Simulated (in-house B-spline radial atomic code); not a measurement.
Ionisation energies along the 93-electron series, configuration 1s2 2s2 2p6 3s2 3p6 3d10 4s2 4p6 4d10 4f14 5s2 5p6 5d10 5f5/2(6) 5f7/2(1) 6s2 6p6, as differences of self-consistent energies. Dirac energy differences include first-order Breit, QED and recoil terms. NIST's values go from ground level to ground level; the uncertainty of those that are theory runs from under 0.1 % in few-electron ions to several per cent in heavy many-electron ones. Computed with an all-electron radial atomic-structure program (B-spline basis): Dirac-Hartree-Fock, jj configuration that fills j = l - 1/2 first, finite nuclei.

For ions that NIST doesn't list, the configuration is carried over from the isoelectronic series.

A number in brackets counts the electrons of a j subshell.

```tsv
ion	configuration after	ionisation energy (eV)	IE/(q+1)² (eV)	Breit and QED recoil part (eV)	tabulated value (eV)	tabulated kind	computed minus tabulated (eV)
Lr10+	[Rn] 5f5/2(6)	189.4	1.5657	0.28997	197	tabulated theory	-7.6
Rf11+	[Rn] 5f5/2(6)	217.3	1.5093	0.30207	225	tabulated theory	-7.7
Db12+	[Rn] 5f5/2(6)	246.5	1.4586	0.31325	254	tabulated theory	-7.5
Sg13+	[Rn] 5f5/2(6)	276.9	1.4129	0.32356	285	tabulated theory	-8.1
Bh14+	[Rn] 5f5/2(6)	308.6	1.3714	0.333	318	tabulated theory	-9.4
Hs15+	[Rn] 5f5/2(6)	341.4	1.3337	0.34161	351	tabulated theory	-9.6
Mt16+	[Rn] 5f5/2(6)	375.5	1.2993	0.34935	386	tabulated theory	-10.5
Ds17+	[Rn] 5f5/2(6)	410.7	1.2677	0.35625	422	tabulated theory	-11.3
Rg18+	[Rn] 5f5/2(6)	447.1	1.2386	0.36229	-	-	-
Cn19+	[Rn] 5f5/2(6)	484.7	1.2118	0.36741	-	-	-
Fl21+	[Rn] 5f5/2(6)	563.3	1.1639	0.37481	-	-	-
Mc22+	[Rn] 5f5/2(6)	604.4	1.1425	0.37703	-	-	-
Lv23+	[Rn] 5f5/2(6)	646.5	1.1224	0.37816	-	-	-
Ts24+	[Rn] 5f5/2(6)	689.8	1.1036	0.3782	-	-	-
Og25+	[Rn] 5f5/2(6)	734.1	1.086	0.37707	-	-	-
```

Cost: 30 timed runs behind this took 0.88 to 2 s of wall time each (median 1.5 s), on one thread (processor not recorded).
